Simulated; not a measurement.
Values are calculated unless marked as measured or tabulated.
Charge is removed step by step from the 6s level of the fermium ion Fm2+, starting from [Rn] 5f12. Level of theory: scalar-relativistic Kohn-Sham, PBEsol, spin-unpolarised, spherical densities, point nucleus (a radial shooting solver on a logarithmic mesh with Libxc functionals).

| removed (e) | E - E(0) (eV) | eigenvalue (eV) | E minus straight line (eV) |
|---|---|---|---|
| 0 | 0.000 | -74.988 | 0.000 |
| 0.125 | 9.470 | -76.734 | -0.782 |
| 0.25 | 19.160 | -78.498 | -1.345 |
| 0.375 | 29.071 | -80.279 | -1.687 |
| 0.5 | 39.206 | -82.077 | -1.805 |
| 0.625 | 49.567 | -83.891 | -1.697 |
| 0.75 | 60.155 | -85.720 | -1.361 |
| 0.875 | 70.973 | -87.563 | -0.796 |
| 1 | 82.021 | -89.420 | 0.000 |

Removing the whole electron costs 82.021 eV by Delta-SCF, against 74.988 eV from minus the eigenvalue at the starting occupation. Slater's transition state (half an electron removed) gives 82.077 eV. Integrating minus the eigenvalue over the occupation (Janak's theorem) gives 82.119 eV. In this scalar-relativistic scheme the density is built from large components alone, so the theorem holds only approximately. The mean slope of the eigenvalue, de/dn, is 14.4 eV per electron.

Time and hardware: 9 timed runs behind this needed 0.26 to 0.27 s of wall time each (median 0.27 s), on one thread of Arm Neoverse N1. The hosts were shared, so the times are rough.
